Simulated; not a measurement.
**Reading a saddle point**

A first-order saddle point of Si2NH7S, singlet, PBE0-D4/def2-TZVP, with one imaginary mode of 552i cm⁻¹:

Si1  (-0.152, 0.869, 0.341)
S2  (2.088, 0.269, -0.726)
N3  (-0.640, 1.497, -1.078)
H4  (1.018, 0.895, -1.456)
H5  (0.320, 1.629, 1.542)
Si6  (-0.807, -1.315, 0.850)
H7  (1.706, -0.962, -1.106)
H8  (-0.708, 2.495, -1.225)
H9  (-0.735, -2.136, -0.389)
H10  (-2.198, -1.340, 1.377)
H11  (0.107, -1.900, 1.869)
(Å)

Program: an electronic-structure code. Basis: def2-TZVPP and def2-QZVPP. Cores are frozen in the correlated methods. Extrapolation: Hartree–Fock as exp(−7.88 √X), correlation as X^−2.97.

(1) Which contacts change along the imaginary mode, and what lies on either side? (Judge from chemistry; the calculation decides.)

(2) Which side is lower, and how far does the saddle lie above each? (An estimate is asked for; the value comes from the calculation.)

T1 diagnostic: at most 0.017.

## Answers

(1) Computed: The step is Si₂NH₇S ([NH2][SiH]([SiH3])[SH]) → Si₂NH₅ ([NH][SiH][SiH3]) + H₂S, with the molecules in contact on both sides. Shortening one way: S2–H4; lengthening the same way: Si1–S2, N3–H4.
| pair | one side (Å) | saddle (Å) | other side (Å) |
| --- | --- | --- | --- |
| S2–H4 | 3.40 | 1.44 | 1.34 |
| Si1–S2 | 2.14 | 2.55 | 2.81 |
| N3–H4 | 1.01 | 1.80 | 3.55 |

(2) The calculation gives: The side with Si1–S2, N3–H4 short is lower by 2.690 eV; the saddle lies 2.964 eV above it and 0.274 eV above the other (CCSD(T) at an estimated basis limit (MP2 extrapolated from triple and quadruple zeta, plus CCSD(T) − MP2 in triple zeta); electronic energies).

Labels in which every atom is bracketed show which atoms are joined, not bond orders.

For scale, one of the runs: CCSD(T)/def2-TZVPP, 255 basis functions (an equivalent command: `dft run in.yaml --threads 4`). Time: 62 s of wall clock on 4 CPU threads; the host was shared. Peak host memory: 5.1 GiB.
